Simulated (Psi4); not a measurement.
Here is a job for Psi4.
```
memory 2 GB

molecule {
0 3
C     2.56440000   -0.11540000    0.11420000
C     1.11170000    0.17840000   -0.20530000
S     0.05090000   -0.28100000    1.21340000
C    -1.54800000    0.38980000    0.64800000
C    -2.16230000   -0.41070000   -0.48500000
H     2.88150000    0.44890000    0.98760000
H     3.19280000    0.15800000   -0.73070000
H     2.69680000   -1.17380000    0.32360000
H     0.95740000    1.24240000   -0.39360000
H     0.78340000   -0.39760000   -1.07100000
H    -1.38760000    1.43110000    0.36450000
H    -2.18300000    0.35660000    1.53280000
H    -2.26390000   -1.45350000   -0.19480000
H    -1.54650000   -0.35710000   -1.37980000
H    -3.14760000   -0.01590000   -0.72410000
}

set {
  basis sto-3g
  reference uhf
  freeze_core true
  mp2_type conv
  scf_type pk
  puream true
  d_convergence 1e-8
}

energy('ccsd(t)')
print_variables()
```

Task: What does this run give for the MP2 correlation energy, number of basis functions, nuclear repulsion energy, SCF-reference <S^2>, total energy, coupled-cluster correlation energy (without the perturbative part)?

Result: 
The MP2 correlation energy is -0.2262 Eh. The number of basis functions comes out as 39, the nuclear repulsion energy comes out as 236.3296 Eh and the SCF-reference <S^2> is 2.024. The total energy is -548.669406 Ha and the coupled-cluster correlation energy (without the perturbative part) comes out as -0.3043 Eh.

These values belong to a triplet of diethyl sulfide, an excited state: the molecule's ground state is a closed-shell singlet. The SCF solution isn't shown to be the lowest triplet either.
